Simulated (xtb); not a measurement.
CH3Cd, doublet, at a GFN2-xTB geometry of the parent state (such geometries of metal compounds can be far from the true shape) (a state made from the parent by changing its charge; the spin is typed, not shown lowest).

xtb was given this input:
```
$ xtb mol.xyz --gfn 1 --chrg 0 --uhf 1 --json

# file mol.xyz
5

Cd    -0.24990741    -0.15685804    -0.19594938
C      1.26333355     0.79294976     0.99056455
H      1.79956127    -0.02050473     1.49205259
H      0.72593198     1.44551340     1.68777248
H      1.89006125     1.34647864     0.28235779
```

**Question.** What does this run give for the total energy, dipole moment?

**Answer.** 
The total energy comes out as -4.5072 Eh and the dipole moment is 0.05 D.
